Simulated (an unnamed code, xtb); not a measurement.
## Relative energy of two isomers of C4H4BrCl

We compare X, `C=C(Cl)C(=C)Br`, a singlet, with Y, `C=C/C(Br)=C\Cl`, a singlet. Both are isolated molecules in the gas phase, relaxed with B3LYP/def2-SVP; the shapes shown needn't be the lowest conformers.

X (Å):

```xyz
10

C    -2.3990   -0.6591    1.7087
C    -1.1771   -0.1936    1.4149
C    -0.7788    0.5532    0.2062
C     0.4488    1.0133   -0.0693
Br   -2.1752    0.8810   -1.0741
Cl    0.1258   -0.4815    2.5685
H    -3.2302   -0.5014    1.0215
H    -2.5792   -1.2011    2.6376
H     0.6574    1.5585   -0.9904
H     1.2642    0.8448    0.6356
```

Y (Å):

```xyz
10

C    -2.3763   -0.9516    1.4559
C    -1.4482    0.0145    1.3871
C    -0.5757    0.3160    0.2587
C     0.3514    1.2931    0.2121
Br   -0.7321   -0.7557   -1.3249
Cl    0.6672    2.3845    1.5273
H    -2.5659   -1.6323    0.6228
H    -2.9729   -1.0810    2.3619
H    -1.2921    0.6739    2.2464
H     0.9766    1.4713   -0.6628
```

Quicker runs give these differences E(Y) − E(X): GFN2-xTB +0.29 kcal/mol; HF/STO-3G +0.05 kcal/mol (at GFN2-xTB geometries); r2SCAN-D4/def2-SVP −0.82 kcal/mol (at GFN2-xTB geometries).

**Question.** Estimate E(Y) − E(X) at the level CCSD(T)/def2-SVP + ΔMP2/def2-TZVPP.

**Answer.** Too close to call at this level: CCSD(T)/def2-SVP + ΔMP2/def2-TZVPP gives E(Y) − E(X) = +0.04 kcal/mol.

The same difference at several levels:

```tsv
level	geometry	E(Y) − E(X) (kcal/mol)	departure from the last row (kcal/mol)	job, with rough time for the two
GFN2-xTB	GFN2-xTB	+0.29	+0.25	optimisation
HF/STO-3G	GFN2-xTB	+0.05	+0.01	single point, 0.84 s
r2SCAN-D4/def2-SVP	GFN2-xTB	−0.82	−0.86	single point, 4.5 s
B3LYP/def2-SVP	B3LYP/def2-SVP	−1.26	−1.30	optimisation, 66 s
HF/def2-SVP	B3LYP/def2-SVP	−0.84	−0.88	part of the CCSD(T) run
MP2/def2-SVP	B3LYP/def2-SVP	−0.37	−0.41	part of the CCSD(T) run
CCSD(T)/def2-SVP	B3LYP/def2-SVP	−0.32	−0.36	single point
CCSD(T)/def2-SVP + ΔMP2/def2-TZVPP	B3LYP/def2-SVP	+0.04		single point, 93 s
```

As drawn, both hold the same kinds of bond in the same numbers.

The largest departure from CCSD(T)/def2-SVP + ΔMP2/def2-TZVPP is that of B3LYP/def2-SVP, 1.30 kcal/mol. The last row adds to CCSD(T) the change of the MP2 difference between the two basis sets, here +0.36 kcal/mol.

With thermal terms from frequencies at re-optimised GFN2-xTB minima (ideal gas, soft modes damped towards free rotors, one conformer each, 298.15 K, 1 atm): the zero-point term adds +0.11 kcal/mol; ΔH is +0.25 and ΔG −0.15 kcal/mol.

The correlated steps freeze 18 core orbitals; the filled d shell of Br is correlated, in a basis made for valence electrons. Codes used: unnamed code, xtb 6.7.1; the last row on 2 threads of Intel(R) Xeon(R) Processor @ 2.70GHz on a shared host.
